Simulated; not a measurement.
Reactions of CH$_{5}$GaOS, SMILES `C[O][GaH][SH]`.

Computed with an electronic-structure code on PBE0-D4/def2-TZVP structures; ΔE is electronic, products minus reactants. CBS: MP2 limit from def2 TZ/QZ plus the TZ coupled-cluster correction, frozen cores. This one scheme is used for every species, atoms too. DFT in def2-TZVPP. No spin–orbit coupling; open shells (•) take unrestricted orbitals. Spin–orbit coupling would lower the free atoms: a little for F. Bonds to Ga, Se are less sure, by a few kJ/mol each and by 10 to 20 or more in all where they break to atoms, as the def2 sets lack core-valence functions. Scalar relativity is left out up to krypton. Each species was taken in one conformer, which may not be the lowest.

| reaction | r2SCAN-D4 (kcal/mol) | ωB97M-V (kcal/mol) | B2PLYP (kcal/mol) | CCSD/CBS(def2) (kcal/mol) | CCSD(T)/CBS(def2) (kcal/mol) |
| --- | --- | --- | --- | --- | --- |
| `C[O][GaH][SH]` + H₂Se → `C[O][GaH][SeH]` + H₂S | -2.5 | -2.6 | -3.1 | -3.3 | -3.1 |
| `C[O][GaH][SH]` → `C[O][Ga][SH]`• + H• | 80.3 | 83.3 | 81.4 | 86.4 | 86.4 |
| `C[O][GaH][SH]` + F• → `C[O][Ga][SH]`• + H–F | -57.2 | -55.6 | -56.9 | -54.2 | -56.0 |
| `C[O][GaH][SH]` + `CN[SiH2][AlH2]` → `C[NH][GaH][SH]` + `CO[SiH2][AlH2]` | -6.5 | -7.3 | -7.7 | -8.5 | -8.1 |
| `C[O][GaH][SH]` + `C=C[Si](N)(O)F` → `C=C[Si](N)(F)OC` + `[OH][GaH][SH]` | -0.7 | -1.3 | -1.1 | -1.2 | -0.9 |
| `C[O][GaH][SH]` → `C[O][GaH]`• + `[SH]`• | 86.4 | 88.7 | 85.0 | 89.6 | 91.9 |
| `C[O][GaH][SH]` + `C1N[SiH2]1` → `C[O][GaH2]` + `SC1N[SiH2]1` | 31.6 | 30.7 | 31.5 | 32.1 | 31.7 |
| `C[O][GaH][SH]` → `[CH2]` (triplet) + `[OH][GaH][SH]` | 85.2 | 90.8 | 88.3 | 87.0 | 89.7 |
| `C[O][GaH][SH]` + H₂ → `C[O][GaH2]` + H₂S | 19.5 | 17.4 | 17.3 | 17.6 | 18.9 |
| `C[O][GaH][SH]` + CH₃NH₂ → `C[NH][GaH][SH]` + CH₃OH | 4.7 | 4.1 | 4.4 | 3.1 | 3.1 |

Largest T1 diagnostic: 0.018, for `C[O][GaH]`•.

Wall times of runs on species here (2 to 15 atoms): PBE0-D4/def2-TZVPP single point (21 runs), 0.05 to 7 s each on 2 to 4 threads, plus one NVIDIA H100 GPU for one of the runs; PBE0-D4/def2-TZVP vibrational analysis (19 runs), 0.15 s to 3.8 min each on 2 to 4 threads. They ran on various AMD EPYC, Arm Neoverse and Intel Xeon processors (where recorded). Some hosts and some GPUs were shared, and the program was a development build.
